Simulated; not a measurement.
Neutral tantalum, configuration [Xe] 4f14 5d3 6s2.

Method: Dirac Kohn-Sham, exchange-only B88, spin-unpolarised, spherical densities, point nucleus; open shells fill j = l - 1/2 first; computed with a radial shooting solver on a logarithmic mesh with Libxc functionals.

Energy parts (hartree):
part                   energy
total             -15622.9595
kinetic            17546.8045
electron-nucleus  -38977.4596
Hartree             6122.0330
exchange            -314.3373

Orbitals (lengths in bohr, moments of r in powers of bohr; <r^-3> diverges for s and p1/2; r(90%) holds 90 % of the orbital's charge):
orbital  occ.  eigenvalue (hartree)  <r^-3>      <r^2>  r(90%)
1s1/2       2             -2472.682       -  0.0004785  0.0340
2s1/2       2             -424.5041       -   0.007314   0.122
2p1/2       2             -405.6713       -   0.005232   0.108
2p3/2       4             -358.9731   15580   0.006435   0.118
3s1/2       2             -97.19166       -    0.04785   0.300
3p1/2       2             -88.82926       -    0.04397   0.292
3p3/2       4             -78.77651    3503    0.05060   0.312
3d3/2       4             -64.66844   604.3    0.03932   0.285
3d5/2       6             -62.47894   516.4    0.04114   0.291
4s1/2       2             -19.76452       -     0.2377   0.659
4p1/2       2             -16.31895       -     0.2458   0.676
4p3/2       4             -14.00268   807.2     0.2818   0.724
4d3/2       4              -8.34486   121.4     0.3096   0.776
4d5/2       6              -7.91948   101.6     0.3234   0.793
4f5/2       6              -0.89117   17.76     0.5132    1.06
4f7/2       8              -0.81837   16.90     0.5328    1.08
5s1/2       2              -2.62697       -      1.366    1.59
5p1/2       2              -1.63084       -      1.697    1.79
5p3/2       4              -1.30996   109.3      2.016    1.96
5d3/2       3              -0.10785   6.175      6.381    3.72
5d5/2       0              -0.08737   4.821      7.222    3.98
6s1/2       2              -0.17167       -      13.03    5.05

The highest occupied level is 5d3/2 at -2.935 eV. For comparison, the ionisation energy in NIST's Atomic Spectra Database is 7.550 eV (measured). In exact Kohn-Sham theory the highest level is minus the ionisation energy, but local and semilocal functionals leave it too shallow, through self-interaction and a potential that decays too fast; potentials with the right tail come closer.

Beside tabulated values, note that spin-unpolarised runs miss the spin-polarisation part of the exchange energy of open shells.

Run time: the calculation behind this took 0.29 s of wall time on one thread (processor not recorded).
